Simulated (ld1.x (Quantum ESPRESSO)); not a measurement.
# Pseudopotential generation for uranium (U): ultrasoft, PBE, scalar-relativistic.

uranium, ultrasoft, made with ld1.x (Quantum ESPRESSO) 7.5 (PBE, scalar-relativistic). Core [Rn], reference 5f3 6d1 7s0 7p0 (charge +2). Waves: 7s (bound, empty): rcut 2.70, rcutus 3.20 bohr; 7s channel at -0.55 Ry: rcut 2.70, rcutus 3.20 bohr; 7p (bound, empty): rcut 3.95, rcutus 4.60 bohr; 7p channel at 0.2 Ry: rcut 3.95, rcutus 4.60 bohr; 6d (bound): rcut 3.30, rcutus 3.50 bohr; 6d channel at -0.25 Ry: rcut 3.30, rcutus 3.50 bohr; 5f (bound): rcut 1.60, rcutus 2.00 bohr; 5f channel at 2.45 Ry: rcut 1.60, rcutus 2.00 bohr. Local part: all-electron potential smoothed inside 2.80 bohr (lloc = -1). Core correction: Bessel-smoothed model core, default radius (core density twice the valence density). Augmentation charge: built from norm-conserving waves at rcut, not smoothed further.

What the tests gave:

```json
{
 "Configuration tests": "test run stopped at test 1 of 7 (negative rho)",
 "Lowest eigenvalue of the overlap operator": "-0.46 (d channel); it is negative, so in a basis up to 400 Ry S is not positive definite and the file is unfit for use"
}
```

An occupied level of the Bessel-basis test differs from the generator's by 0.40 Ry, so cutoffs and ghosts were not judged. Its overlap operator is not positive definite in a basis up to 400 Ry (lowest eigenvalue s -0.06, d -0.46), so the file is unfit for use: the generalised eigenproblem breaks down once the basis is large enough, and its test numbers describe a broken file.

Generation and tests took about 1.6 s on one core of a shared server CPU.
